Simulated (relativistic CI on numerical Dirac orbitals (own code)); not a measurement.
**Level scheme of Ds⁵⁴⁺**

Computed by Dirac-Coulomb-Breit CI, separate exchange-only KLI orbitals for each configuration, model QED (radiative potential, 1s self-energy scaled to tabulated hydrogen-like ionisation energies), unscaled Slater integrals (own radial code, finite nucleus).

Configuration list (outside the closed core [Ar] 3d10): 4s²4p⁶4d¹⁰4f¹⁰, 4s²4p⁶4d⁹4f¹¹, 4s²4p⁶4d⁸4f¹², 4s²4p⁶4d¹⁰4f⁹5s, 4s²4p⁵4d¹⁰4f¹¹, 4s²4p⁶4d¹⁰4f⁸5s², 4s²4p⁶4d¹⁰4f⁹5p, 4s²4p⁶4d¹⁰4f⁸5s5p, 4s²4p⁶4d⁹4f¹⁰5s, 4s²4p⁴4d¹⁰4f¹², 4s4p⁶4d¹⁰4f¹¹, 4s²4p⁵4d⁹4f¹², 4p⁶4d¹⁰4f¹², 4s4p⁶4d⁹4f¹², 4p⁶4d¹⁰4f¹¹5s, 4p⁶4d¹⁰4f¹¹5p, 4p⁶4d¹⁰4f¹⁰5s². Levels of other configurations are missing.

```
No.   Configuration  Term   J  E (cm⁻¹)   %   jj configuration (%)
 41  4s²4p⁶4d¹⁰4f¹⁰    ³D   2    594175  43   4f5/2^5 4f7/2^5 (83)
 42  4s²4p⁶4d¹⁰4f¹⁰    ³P   1    600830  53   4f5/2^5 4f7/2^5 (85)
 43  4s²4p⁶4d¹⁰4f¹⁰    ³H   5    604181  28   4f5/2^5 4f7/2^5 (57)
 44  4s²4p⁶4d¹⁰4f¹⁰    ³H   5    611697  25   4f5/2^4 4f7/2^6 (58)
 45  4s²4p⁶4d¹⁰4f¹⁰    ³K   7    616966  27   4f5/2^4 4f7/2^6 (95)
 46  4s²4p⁶4d¹⁰4f¹⁰    ⁵I   4    618977  29   4f5/2^4 4f7/2^6 (96)
 47  4s²4p⁶4d¹⁰4f¹⁰    ³K   8    620299  38   4f5/2^4 4f7/2^6 (98)
 48  4s²4p⁶4d¹⁰4f¹⁰    ⁵F   2    625654  62   4f5/2^4 4f7/2^6 (96)
 49  4s²4p⁶4d¹⁰4f¹⁰    ³G   3    634217  38   4f5/2^4 4f7/2^6 (98)
 50  4s²4p⁶4d¹⁰4f¹⁰    ⁵S   2    649019  33   4f5/2^4 4f7/2^6 (96)
 51  4s²4p⁶4d¹⁰4f¹⁰    ³M   9    650811  79  4f5/2^4 4f7/2^6 (100)
 52  4s²4p⁶4d¹⁰4f¹⁰    ³P   1    651088  58   4f5/2^4 4f7/2^6 (86)
 53  4s²4p⁶4d¹⁰4f¹⁰    ⁵G   4    653826  49   4f5/2^4 4f7/2^6 (97)
 54  4s²4p⁶4d¹⁰4f¹⁰    ³F   4    657858  25   4f5/2^4 4f7/2^6 (98)
 55  4s²4p⁶4d¹⁰4f¹⁰    ³H   6    664326  45   4f5/2^4 4f7/2^6 (96)
 56  4s²4p⁶4d¹⁰4f¹⁰    ¹L   8    667658  40   4f5/2^4 4f7/2^6 (97)
 57  4s²4p⁶4d¹⁰4f¹⁰    ³F   2    673963  36   4f5/2^4 4f7/2^6 (97)
 58  4s²4p⁶4d¹⁰4f¹⁰    ⁵D   3    677913  34   4f5/2^4 4f7/2^6 (98)
 59  4s²4p⁶4d¹⁰4f¹⁰    ³K   7    681376  36   4f5/2^4 4f7/2^6 (96)
 60  4s²4p⁶4d¹⁰4f¹⁰    ³I   5    683284  41   4f5/2^4 4f7/2^6 (95)
 61  4s²4p⁶4d¹⁰4f¹⁰    ³P   0    688707  73   4f5/2^4 4f7/2^6 (85)
 62  4s²4p⁶4d¹⁰4f¹⁰    ³I   6    695750  42   4f5/2^4 4f7/2^6 (96)
 63  4s²4p⁶4d¹⁰4f¹⁰    ³H   4    714480  39   4f5/2^4 4f7/2^6 (98)
 64  4s²4p⁶4d¹⁰4f¹⁰    ¹N  10    714501  81   4f5/2^4 4f7/2^6 (99)
 65  4s²4p⁶4d¹⁰4f¹⁰    ³H   5    715746  47   4f5/2^4 4f7/2^6 (97)
 66  4s²4p⁶4d¹⁰4f¹⁰    ⁵D   2    725995  53   4f5/2^4 4f7/2^6 (97)
 67  4s²4p⁶4d¹⁰4f¹⁰    ³F   3    733442  53   4f5/2^4 4f7/2^6 (96)
 68  4s²4p⁶4d¹⁰4f¹⁰    ³K   6    738883  49   4f5/2^4 4f7/2^6 (98)
 69  4s²4p⁶4d¹⁰4f¹⁰    ¹L   8    745459  53   4f5/2^4 4f7/2^6 (98)
 70  4s²4p⁶4d¹⁰4f¹⁰    ³H   4    747498  39   4f5/2^4 4f7/2^6 (98)
```

Energies count from the lowest computed level. Filled j subshells are mostly left out of the jj labels.

The mean weight of the leading LS term, summed over parents, in these 30 levels is 45 %, and that of the leading jj configuration (from the same eigenvectors) 93 %, so jj coupling describes them better and the LS labels are nominal.

At this charge energies of transitions that change n are usually good to better than 1 %, and those within a shell (Δn = 0) to a few per cent.

LS names give the leading component of a level, which can be under half, so a name can repeat, a term be missing and a line seem to break the LS rules.

Time and hardware: the calculation behind this took 20 s (wall time) on one thread (processor not recorded).
